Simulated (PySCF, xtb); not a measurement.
In(H)(F)2(SH2) (F2H3InS), SMILES S.[F][InH][F] (of its parts, which are bonded in the computed structure), neutral, multiplicity 1.

GFN2-xTB run with xtb at its own geometry gives an orbital gap of 4.47 eV and a dipole moment of 3.49 D.

The structure is a stationary point at PBE0-D3(BJ)/def2-SVP. The def2 effective core potentials stand for the cores of In; spin–orbit coupling is left out.

Problem. What does M06-2X/def2-TZVP (PySCF) give? (The exact figures need the calculation; the answer reports its results.)

Solution. gap 9.92 eV (levels -10.26 and -0.34 eV), dipole 3.03 D.
